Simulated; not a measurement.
Born–Oppenheimer molecular dynamics of C4H12FGa (18 atoms, charge 0, multiplicity 1). It starts at the highest image of a converged band. Of that band: Neighbouring images differ by up to 1.4 eV, so the band resolves the path poorly. A vibrational analysis at the climbing image gives one clearly imaginary mode, 536i cm⁻¹: a first-order saddle point.

All numbers below come from RKS PBE/def2-SVP.

```
ensemble                      : NVE (velocity Verlet)
time step                     : 0.5 fs
steps asked                   : 200
starting velocities drawn for : 100 K
seed                          : 10032
```

First frame:

```xyz
18
Properties=species:S:1:pos:R:3
Ga -0.181 -0.172 -0.030
C -0.237 0.187 2.106
H -1.146 0.823 1.984
H -0.596 -0.539 2.877
C 0.948 0.997 2.647
H 0.733 1.467 3.630
H 1.846 0.359 2.780
H 1.239 1.811 1.952
C 1.420 0.615 -0.875
H 1.624 0.122 -1.847
H 1.272 1.697 -1.072
H 2.310 0.498 -0.227
C -1.979 -0.523 -0.768
H -2.586 -1.120 -0.059
H -2.511 0.431 -0.962
H -1.915 -1.074 -1.728
F 0.436 -1.996 0.862
H 0.164 -1.166 1.546
```

**Question.** What does the run give?

**Answer.** The run went to its last step.

* steps done: 200
* time covered: 100 fs
* mean temperature over the second half: 79 K
* spread of the potential energy over the second half: 1.2 meV per atom
* mean potential energy of the second half above the start: 2.5 meV per atom

The conserved energy stayed within 0.11 meV per atom of its start (net change 0.069 meV per atom), so the integration is sound. A run of 0.1 ps of so small a system gives no equilibrium averages. The orbitals stay closed-shell, which can raise the energy where a bond breaks towards radicals; this wasn't checked here.

**Question.** What happens to the structure?

**Answer.** Between its relaxed ends the band would form Ga1–F17, C2–H18 and break Ga1–C2, F17–H18. These pairs go: Ga1–F17 2.12 → 2.63 Å, C2–H18 1.52 → 2.31 Å, Ga1–C2 2.17 → 2.04 Å, F17–H18 1.11 → 0.95 Å. In the last frame they stand as before the step (other bonds may differ from the relaxed reactants and products). Also parted: Ga1–H18 1.90 → 2.43 Å. It ends as C4H11Ga + FH. Pairs count as bonded within 1.25 times the sum of covalent radii (0.12 Å more for H–H). Another seed would give other details.

**Question.** How do temperature and energy run in time?

**Answer.** 
```csv
time (fs),T (K),potential energy less start (eV),conserved less start (meV/atom)
0,100,0.000,0.00
5,71,0.061,0.01
10,58,0.087,0.04
15,62,0.079,0.06
20,44,0.117,0.09
25,53,0.099,0.10
30,54,0.097,0.10
35,69,0.066,0.08
40,77,0.049,0.07
45,96,0.008,0.04
50,96,0.009,0.04
55,95,0.011,0.04
60,100,0.000,0.04
65,81,0.040,0.06
70,91,0.019,0.05
75,74,0.055,0.06
80,73,0.058,0.06
85,77,0.049,0.05
90,63,0.078,0.06
95,75,0.052,0.06
100,64,0.075,0.07
```

Run time: 6.5 min on 4 threads of Arm Neoverse V2, with other jobs on the host, peak memory 0.25 GiB.
